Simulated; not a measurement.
The numbers below are computed, except where a source is named.
Neutral americium, 95 electrons, occupied as [Rn] 5f7 7s2. Level of theory: non-relativistic Kohn-Sham, Slater X-alpha with alpha = 0.851, spin-unpolarised, spherical densities, point nucleus; relativity is left out, which matters for an element this heavy (a radial shooting solver on a logarithmic mesh with Libxc functionals).

Radial electron density D(r) = 4 pi r^2 rho(r):

| r (bohr) | D(r) (e/bohr) |
|---|---|
| 0.001012 | 6.577 |
| 0.001197 | 8.886 |
| 0.001404 | 11.76 |
| 0.001648 | 15.47 |
| 0.001949 | 20.44 |
| 0.002288 | 26.40 |
| 0.002685 | 33.72 |
| 0.003176 | 43.00 |
| 0.003727 | 53.36 |
| 0.004373 | 65.05 |
| 0.005173 | 78.33 |
| 0.006071 | 91.21 |
| 0.007124 | 103.3 |
| 0.008428 | 113.9 |
| 0.00989 | 120.7 |
| 0.01161 | 123.6 |
| 0.01373 | 122.4 |
| 0.01611 | 118.7 |
| 0.01891 | 115.4 |
| 0.02237 | 116.3 |
| 0.02625 | 124.2 |
| 0.0308 | 139.3 |
| 0.03644 | 158.8 |
| 0.04276 | 173.7 |
| 0.05018 | 178.2 |
| 0.05936 | 170.4 |
| 0.06965 | 158.4 |
| 0.08174 | 153.3 |
| 0.09669 | 161.2 |
| 0.1135 | 172.8 |
| 0.1332 | 171.7 |
| 0.1575 | 150.0 |
| 0.1848 | 125.0 |
| 0.2169 | 117.0 |
| 0.2566 | 127.1 |
| 0.3011 | 130.5 |
| 0.3534 | 109.6 |
| 0.418 | 72.98 |
| 0.4906 | 48.71 |
| 0.5757 | 42.85 |
| 0.681 | 43.46 |
| 0.7991 | 38.26 |
| 0.9378 | 28.03 |
| 1.109 | 18.67 |
| 1.302 | 13.60 |
| 1.528 | 10.55 |
| 1.807 | 7.522 |
| 2.121 | 4.675 |
| 2.489 | 2.513 |
| 2.944 | 1.279 |
| 3.455 | 0.8183 |
| 4.054 | 0.6442 |
| 4.796 | 0.4974 |
| 5.628 | 0.3312 |
| 6.605 | 0.1774 |
| 7.813 | 0.07060 |
| 9.169 | 0.02222 |
| 10.76 | 0.005201 |
| 12.73 | 0.0007997 |

D(r) has 5 maxima, at r = 0.0120, 0.0490, 0.122, 0.287, 0.660 bohr, and minima at 0.0202, 0.0804, 0.212, 0.576 bohr, inside which lie 1.90, 11.40, 31.06, 62.59 electrons.

The run behind this took 0.17 s of wall time on one thread (processor not recorded).
